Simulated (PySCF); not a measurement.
Ranking problems on computed properties.

Each SMILES stands for a single optimised conformer of the isolated species, non-relativistic unless stated; the electronic structure was computed with PySCF and density fitting.

The conformers computed, where there is a choice (atom-mapped SMILES and torsion angles):
- `[CH3:1]/[C:2]=[N:3]/[CH2:4][CH2:5][CH:6]=[O:7]`: C2–N3–C4–C5 118°, N3–C4–C5–C6 59°, C4–C5–C6–O7 142°
- `[CH3:1][S@@:2](=[O:3])[CH:4][C:5](=[O:6])[OH:7]`: C1–S2–C4–C5 64°, S2–C4–C5–O6 -10°, H–O7–C5–C4 178°
- `[CH3:1][C:2](=[O:3])[NH:4][C:5]1[CH2:6][CH2:7]1`: C1–C2–N4–C5 173°, C2–N4–C5–C6 47°
- `[CH3:1][SiH:2][C@H:3]([C:4]#[N:5])[SiH2:6][SiH3:7]`: C1–Si2–C3–C4 -68°, Si2–C3–Si6–Si7 -65°
- `[CH3:1][SiH2:2][C@@H:3]([C:4]#[N:5])[SiH:6][SiH3:7]`: C1–Si2–C3–C4 57°, Si2–C3–Si6–Si7 -64°

The conformers of `C[C]1CCSCS1` [doublet state] aren't listed.

Question: Rank by isotropic g value, lowest first (unrestricted B3LYP/pcH-1, mean-field spin–orbit at GFN2-xTB geometries).
A. `C/[C]=N/CCC=O` [radical]
B. `C[C]1CCSCS1` [radical]
C. `C[C]1C=C[C@@H]1C` [radical]
D. `C[S@@](=O)[CH]C(=O)O` [radical]

Answer: A (2.00137), C (2.00255), B (2.00354), D (2.00451).

Q: By how much do the two ends of that ranking differ?

A: By 0.00314, between `C[S@@](=O)[CH]C(=O)O` [doublet state] and `C/[C]=N/CCC=O` [doublet state].

Question: Rank by smallest rotational constant, lowest first (GFN2-xTB).
A. `CC(=O)N[C]1CC1` [radical]
B. `C[SiH][C@H](C#N)[SiH2][SiH3]` [radical]
C. `C[SiH2][C@@H](C#N)[SiH][SiH3]` [radical]
D. `[CH]1N=CCCCO1` [radical]

Answer: B (0.646 GHz), C (0.743 GHz), A (1.387 GHz), D (1.967 GHz).

Q: Give the two extremes of that set in cm⁻¹.

A: `C[SiH][C@H](C#N)[SiH2][SiH3]` [doublet state]: 0.0216 cm⁻¹; `[CH]1N=CCCCO1` [doublet state]: 0.0656 cm⁻¹.

Cost: 8 timed runs behind this (inputs of 12 to 17 atoms) took 45 s to 2.3 min of wall time each (median 58 s), on one thread of Arm Neoverse V1 or Arm Neoverse V2. The hosts were shared with other jobs.
